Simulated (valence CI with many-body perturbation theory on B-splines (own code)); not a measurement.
E1 line list for Rg104+

Method: relativistic CI+MBPT: five valence electrons over a frozen Dirac-Fock core [He], radial functions for each j: 11 s, 11 p, 10 d, 8 f, 5 g, 2 h, with the one-electron correlation potential Σ1, the two-electron term Σ2, the three-electron term Σ3, Breit, model QED; selected CI, second order for the rest, scaled by the run's own slope (own B-spline code, finite nucleus).

No measured spectrum was set against this ion. As an estimate, large intervals hold to a few tenths of a per cent, small ones and those within an open d or f shell to about a per cent. Among the levels kept, up to 5000 cm⁻¹ of a level comes from second order outside the variational space, and about a tenth of that is noise between levels of different J, which matters for small intervals. The start configuration was taken from a lighter ion of the sequence.

Lines 101 to 150 of 600 in falling wavelength, among levels below 36641 eV, chosen from the strongest by gf and those to the six lowest levels. Wavelengths and rates use the calculated energies. Electric multipoles are in the length gauge, E1 and E2 with the static RPA response of the core. Weak lines are less certain than strong ones. Lines between different terms over intervals too small for the method are left out, as are lines whose strength nearly cancels. The highest levels of a list are the least certain.

Levels are named by their leading jj configuration (3d3/2^4 stands for four electrons in 3d with j = 3/2), which in mixed levels can hold well under half, so a name can repeat and another be missing. Letters in brackets count levels of one name in rising energy.

```
λ vac (nm)                               Upper                               Lower   A (s⁻¹)  S (a.u.) with core polarisation  S without
     1.642  (2s^2 2p1/2 2p3/2 3d5/2) J=3/2 [a]  (2s^2 2p1/2 2p3/2 3p3/2) J=3/2 [b]  5.74e+11                         5.02e-03   5.02e-03
     1.642      (2s^2 2p1/2 2p3/2 3d5/2) J=1/2  (2s^2 2p1/2 2p3/2 3p3/2) J=1/2 [b]  9.43e+11                         4.12e-03   4.12e-03
     1.633          (2s^2 2p1/2^2 5d3/2) J=3/2  (2s^2 2p1/2 2p3/2 3p3/2) J=1/2 [b]  5.66e+10                         4.87e-04   4.87e-04
     1.630  (2s 2p1/2^2 2p3/2 3d5/2) J=5/2 [a]  (2s 2p1/2^2 2p3/2 3p3/2) J=5/2 [a]  6.32e+11                         8.11e-03   8.11e-03
     1.621  (2s 2p1/2^2 2p3/2 3d5/2) J=7/2 [a]  (2s 2p1/2^2 2p3/2 3p3/2) J=5/2 [a]  1.24e+12                         2.08e-02   2.08e-02
     1.613  (2s 2p1/2^2 2p3/2 3d5/2) J=3/2 [a]  (2s 2p1/2^2 2p3/2 3p3/2) J=1/2 [a]  5.74e+11                         4.75e-03   4.75e-03
     1.608  (2s^2 2p1/2 2p3/2 3d5/2) J=5/2 [b]  (2s^2 2p1/2 2p3/2 3p3/2) J=5/2 [b]  2.71e+11                         3.34e-03   3.34e-03
     1.606  (2s 2p1/2^2 2p3/2 3d5/2) J=3/2 [b]  (2s 2p1/2^2 2p3/2 3p3/2) J=1/2 [b]  1.05e+12                         8.61e-03   8.61e-03
     1.606  (2s 2p1/2^2 2p3/2 3d5/2) J=5/2 [b]  (2s 2p1/2^2 2p3/2 3p3/2) J=3/2 [b]  1.22e+12                         1.49e-02   1.49e-02
     1.602  (2s^2 2p1/2 2p3/2 3d5/2) J=7/2 [b]  (2s^2 2p1/2 2p3/2 3p3/2) J=5/2 [b]  1.33e+12                         2.16e-02   2.16e-02
     1.602  (2s^2 2p1/2 2p3/2 3d5/2) J=5/2 [b]  (2s^2 2p1/2 2p3/2 3p3/2) J=3/2 [b]  1.19e+12                         1.45e-02   1.45e-02
     1.599      (2s 2p1/2^2 2p3/2 3d5/2) J=9/2      (2s 2p1/2^2 2p3/2 3p3/2) J=7/2  1.62e+12                         3.28e-02   3.28e-02
     1.598          (2s^2 2p1/2^2 3d5/2) J=5/2          (2s^2 2p1/2^2 3p3/2) J=3/2  1.69e+12                         2.04e-02   2.04e-02
     1.589  (2s 2p1/2^2 2p3/2 3d5/2) J=3/2 [b]  (2s 2p1/2^2 2p3/2 3p3/2) J=3/2 [b]  3.12e+11                         2.48e-03   2.48e-03
     1.589  (2s^2 2p1/2 2p3/2 3d5/2) J=7/2 [a]      (2s^2 2p1/2 2p3/2 3p3/2) J=7/2  5.24e+10                         8.30e-04   8.30e-04
     1.588  (2s 2p1/2^2 2p3/2 3d5/2) J=7/2 [b]  (2s 2p1/2^2 2p3/2 3p3/2) J=5/2 [b]  1.66e+12                         2.62e-02   2.62e-02
     1.585  (2s 2p1/2^2 2p3/2 3d5/2) J=3/2 [a]  (2s 2p1/2^2 2p3/2 3p3/2) J=5/2 [a]  1.58e+11                         1.24e-03   1.24e-03
     1.579  (2s^2 2p1/2 2p3/2 3d5/2) J=7/2 [a]  (2s^2 2p1/2 2p3/2 3p3/2) J=5/2 [a]  1.76e+12                         2.73e-02   2.73e-02
     1.573      (2s^2 2p1/2 2p3/2 3d5/2) J=9/2      (2s^2 2p1/2 2p3/2 3p3/2) J=7/2  1.76e+12                         3.38e-02   3.38e-02
     1.566  (2s 2p1/2^2 2p3/2 3d5/2) J=5/2 [a]  (2s 2p1/2^2 2p3/2 3p3/2) J=3/2 [a]  9.98e+11                         1.13e-02   1.13e-02
     1.558  (2s^2 2p1/2 2p3/2 3d5/2) J=3/2 [b]  (2s^2 2p1/2 2p3/2 3p3/2) J=5/2 [b]  8.13e+10                         6.06e-04   6.06e-04
     1.549      (2s 2p1/2^2 2p3/2 3d5/2) J=1/2  (2s 2p1/2^2 2p3/2 3p3/2) J=1/2 [a]  1.36e+12                         5.01e-03   5.01e-03
     1.542  (2s 2p1/2^2 2p3/2 3d5/2) J=5/2 [b]  (2s 2p1/2^2 2p3/2 3p3/2) J=5/2 [b]  2.50e+11                         2.71e-03   2.71e-03
     1.542  (2s^2 2p1/2 2p3/2 3d5/2) J=5/2 [a]  (2s^2 2p1/2 2p3/2 3p3/2) J=3/2 [a]  1.20e+12                         1.31e-02   1.31e-02
     1.538  (2s^2 2p1/2 2p3/2 3d5/2) J=3/2 [a]  (2s^2 2p1/2 2p3/2 3p3/2) J=3/2 [a]  8.25e+10                         5.93e-04   5.93e-04
     1.535  (2s^2 2p1/2 2p3/2 3d5/2) J=3/2 [a]  (2s^2 2p1/2 2p3/2 3p3/2) J=1/2 [a]  1.09e+12                         7.75e-03   7.75e-03
     1.535      (2s^2 2p1/2 2p3/2 3d5/2) J=1/2  (2s^2 2p1/2 2p3/2 3p3/2) J=3/2 [b]  1.31e+11                         4.67e-04   4.67e-04
     1.530  (2s^2 2p1/2 2p3/2 3d5/2) J=5/2 [a]  (2s^2 2p1/2 2p3/2 3p3/2) J=5/2 [a]  5.05e+10                         5.36e-04   5.36e-04
     1.525  (2s 2p1/2^2 2p3/2 3d5/2) J=3/2 [a]  (2s 2p1/2^2 2p3/2 3p3/2) J=3/2 [a]  1.04e+12                         7.25e-03   7.25e-03
     1.524          (2s 2p1/2^2 2p3/2^2) J=3/2          (2s^2 2p1/2 2p3/2^2) J=5/2  1.62e+11                         1.13e-03   1.13e-03
     1.520  (2s 2p1/2^2 2p3/2 3d5/2) J=5/2 [a]      (2s 2p1/2^2 2p3/2 3p3/2) J=7/2  5.82e+10                         6.05e-04   6.05e-04
     1.512  (2s 2p1/2^2 2p3/2 3d5/2) J=7/2 [a]      (2s 2p1/2^2 2p3/2 3p3/2) J=7/2  4.35e+11                         5.95e-03   5.95e-03
     1.509          (2s 2p1/2^2 2p3/2^2) J=1/2          (2s^2 2p1/2 2p3/2^2) J=3/2  9.35e+06                         3.17e-08   3.17e-08
     1.502          (2s 2p1/2^2 2p3/2^2) J=3/2          (2s^2 2p1/2 2p3/2^2) J=3/2  4.34e+10                         2.91e-04   2.91e-04
     1.501  (2s^2 2p1/2 2p3/2 3d5/2) J=5/2 [b]      (2s^2 2p1/2 2p3/2 3p3/2) J=7/2  4.52e+10                         4.53e-04   4.54e-04
     1.496  (2s^2 2p1/2 2p3/2 3d5/2) J=7/2 [b]      (2s^2 2p1/2 2p3/2 3p3/2) J=7/2  4.07e+11                         5.38e-03   5.38e-03
     1.492  (2s^2 2p1/2 2p3/2 3d5/2) J=5/2 [b]  (2s^2 2p1/2 2p3/2 3p3/2) J=5/2 [a]  3.16e+11                         3.11e-03   3.11e-03
     1.471             (2p1/2^2 2p3/2^3) J=3/2            (2s 2p1/2 2p3/2^3) J=5/2  2.70e+11                         1.69e-03   1.70e-03
     1.468      (2s 2p1/2^2 2p3/2 3d5/2) J=1/2  (2s 2p1/2^2 2p3/2 3p3/2) J=3/2 [a]  4.31e+11                         1.34e-03   1.34e-03
     1.458  (2s^2 2p1/2 2p3/2 3d5/2) J=3/2 [b]  (2s^2 2p1/2 2p3/2 3p3/2) J=3/2 [a]  7.48e+11                         4.58e-03   4.58e-03
     1.455  (2s^2 2p1/2 2p3/2 3d5/2) J=3/2 [b]  (2s^2 2p1/2 2p3/2 3p3/2) J=1/2 [a]  1.01e+11                         6.13e-04   6.13e-04
     1.443      (2s^2 2p1/2 2p3/2 3d5/2) J=1/2  (2s^2 2p1/2 2p3/2 3p3/2) J=3/2 [a]  3.45e+11                         1.02e-03   1.02e-03
     1.440      (2s^2 2p1/2 2p3/2 3d5/2) J=1/2  (2s^2 2p1/2 2p3/2 3p3/2) J=1/2 [a]  5.91e+11                         1.74e-03   1.74e-03
     1.437          (2s^2 2p1/2^2 5d3/2) J=3/2  (2s^2 2p1/2 2p3/2 3p3/2) J=3/2 [a]  1.87e+11                         1.09e-03   1.09e-03
     1.342  (2s 2p1/2^2 2p3/2 3d5/2) J=3/2 [b]  (2s 2p1/2^2 2p3/2 3p3/2) J=1/2 [a]  1.25e+11                         5.95e-04   5.95e-04
     1.332          (2s^2 2p1/2^2 7p1/2) J=1/2          (2s^2 2p1/2^2 6d3/2) J=3/2  2.13e+13                         4.96e-02   4.96e-02
     1.329             (2s^2 2p1/2^2 7s) J=1/2          (2s^2 2p1/2^2 6p3/2) J=3/2  3.00e+13                         6.95e-02   6.95e-02
     1.092  (2s^2 2p1/2 2p3/2 3p1/2) J=3/2 [b]             (2s^2 2p1/2^2 4s) J=1/2  2.12e+11                         5.46e-04   5.46e-04
    0.9549             (2s^2 2p1/2^2 7s) J=1/2          (2s^2 2p1/2^2 6p1/2) J=1/2  7.39e+12                         6.35e-03   6.35e-03
    0.9320          (2s^2 2p1/2^2 7p1/2) J=1/2             (2s^2 2p1/2^2 6s) J=1/2  1.56e+13                         1.24e-02   1.24e-02
```

The calculation behind this needed 84 s (wall time) on one thread of Arm Neoverse V1. The host was shared with other jobs.
